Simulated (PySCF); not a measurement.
One of the candidates below gave these computed data.

All candidates are C6H4F4.

| technique | computed result |
| --- | --- |
| Dipole | 2.56 D [PBE0/def2-SVPD] |
| Rotational structure | rotational constants A, B, C: 2.755, 0.939, 0.737 GHz [GFN2-xTB] |
| NMR, other nuclei | isotropic shieldings of nuclei other than C and H, by class: 271 (1 F), 289 (1 F), 376 (1 F), 416 (1 F) ppm [GIAO PBE0/pcSseg-1] |
| 1H NMR | chemical shifts (computed TMS as zero) by class: 2.60 (2 H), 1.82 (1 H), 1.58 (1 H) ppm [GIAO PBE0/pcSseg-1] |
| UV, first state | lowest singlet excitation: 6.38 eV (194 nm, f = 0.003) [TDDFT PBE0/def2-SVPD] |
| UV, strongest line | among the 6 lowest singlet transitions: S3 at 7.08 eV (175 nm, f = 0.558) [TDDFT PBE0/def2-SVPD] |
| 13C NMR | chemical shifts (computed TMS as zero) by class: 167.5 (1 C), 133.7 (1 C), 94.7 (1 C), 19.3 (1 C), 18.8 (2 C) ppm [GIAO PBE0/pcSseg-1] |

The electronic properties come from PySCF, for the isolated species, density fitting. Levels stand in brackets. One conformer (not necessarily the lowest) at the GFN2-xTB geometry, without solvent, vibrations or thermal averaging. Each NMR value is the plain mean over a class of atoms that symmetry, rotation or inversion makes alike.

Task: Which candidate is it?
A. `FC1=C(C(F)(F)F)C=CC1`
B. `FC/C=C\C#CC(F)(F)F`
C. `FC(F)=C(F)[C@@]1(F)[C@@H]2C[C@@H]21`

Result: C. It is `FC(F)=C(F)[C@@]1(F)[C@@H]2C[C@@H]21`. Numbering: `[F:1][C:2]([F:3])=[C:4]([F:5])[C@@:6]1([F:7])[C@@H:8]2[CH2:9][C@H:10]12`. Its formula, C6H4F4, gives 3 degrees of unsaturation: 2 rings and 1 π bond in the structure found. 6 carbons fall into 5 classes; from least to most shielded: =CF2 carbon [C2] (167.5 ppm), vinylic C–F carbon [C4] (133.7 ppm), sp3 C–F carbon [C6] (94.7 ppm), three-membered-ring carbon [C9] (19.3 ppm), sp3 carbon at a ring junction [C8/C10] (18.8 ppm, 2 C). Hydrogen classes from least to most shielded: 2 H on 2 like atoms (sp3 carbon at a ring junction), C8/C10 (2.60 ppm), 1 H on a three-membered-ring carbon, C9 (1.82 ppm), 1 H on a three-membered-ring carbon, C9 (1.58 ppm). The other shieldings belong to: 271 ppm, vinyl fluorine [F1]; 289 ppm, vinyl fluorine [F3]; 376 ppm, vinyl fluorine [F5]; 416 ppm, alkyl fluorine [F7]. The optimised geometry has point group Cs and is an asymmetric top.

The others, at the same levels:
- `FC/C=C\C#CC(F)(F)F` fails: it has 6 carbon classes against 5; its computed 13C shifts are 163.0 (1 C), 124.7 (1 C), 109.5 (1 C), 94.0 (1 C), 89.2 (1 C), 86.2 (1 C) ppm, 1H shifts are 7.10 (1 H), 5.82 (1 H), 5.74 (2 H) ppm and smallest rotational constant is 0.448 GHz (against 0.737 GHz).
- `FC1=C(C(F)(F)F)C=CC1` fails: it has 6 carbon classes against 5; its computed 13C shifts are 179.0 (1 C), 137.4 (1 C), 130.8 (1 C), 128.4 (1 C), 119.4 (1 C), 42.4 (1 C) ppm, 1H shifts are 6.75 (1 H), 6.09 (1 H), 3.28 (2 H) ppm and rotational constant A is 2.143 GHz (against 2.755 GHz).

Each candidate is one conformer, not necessarily the lowest. Dipoles, sizes and rotational constants follow the conformer. The torsions of the flexible species, by atom-mapped SMILES:
- `[F:1][C:2]([F:3])=[C:4]([F:5])[C@@:6]1([F:7])[C@@H:8]2[CH2:9][C@H:10]12`: C2–C4–C6–F7 -1°
- `[F:1][CH2:2]/[CH:3]=[CH:4]\[C:5]#[C:6][C:7]([F:8])([F:9])[F:10]`: F1–C2–C3–C4 167°
- `[F:1][C:2]1=[C:3]([C:4]([F:5])([F:6])[F:7])[CH:8]=[CH:9][CH2:10]1`: C2–C3–C4–F5 0°

Time and hardware: 6 timed runs behind this (inputs of 14 atoms) took 23 to 75 s of wall time each (median 50 s), on one thread of various Arm Neoverse processors (where recorded). Among them: PBE0/pcSseg-1 NMR shielding (3 runs), 23 to 56 s each; TDDFT PBE0/def2-SVPD, 44 s. Each time covers all that its run computed. Some hosts were shared, so the times are rough.
